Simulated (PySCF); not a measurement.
## Structure and isotropic susceptibility

Computed, not measured: GIAO PBE/def2-SVP (def2-TZVP on Cu) magnetisability, rotational g tensor and spin-rotation constants, non-relativistic, gas phase in PySCF 2.14.0. Geometry: GFN2-xTB.

Each molecule in one low-energy conformer.

The calculation is non-relativistic, which matters for the atoms heavier than Zn.

Q: How does the isotropic susceptibility change along this series?
- CC(C)(C)[O][Cu]<-[C-]#[O+] (anion: Cl to OtBu)
- [O+]#[C-]->[Cu][N]=C=S (anion: Cl to NCS)
- [O+]#[C-]->[Cu][Br] (anion: Cl to Br)

A: 
```
                  molecule  χ, cgs (10⁻⁶ cm³/mol)  magnetisability anisotropy (10⁻³⁰ J/T²)
CC(C)(C)[O][Cu]<-[C-]#[O+]                  -88.7                                      248
    [O+]#[C-]->[Cu][N]=C=S                  -67.8                                      361
       [O+]#[C-]->[Cu][Br]                  -64.1                                      234
```
The isotropic susceptibility is lowest for CC(C)(C)[O][Cu]<-[C-]#[O+] and highest for [O+]#[C-]->[Cu][Br].

Time and hardware: 3 timed runs behind this (inputs of 4 to 17 atoms) took 13 to 94 s of wall time each, on one thread of various Arm Neoverse processors. The hosts were shared with other jobs.
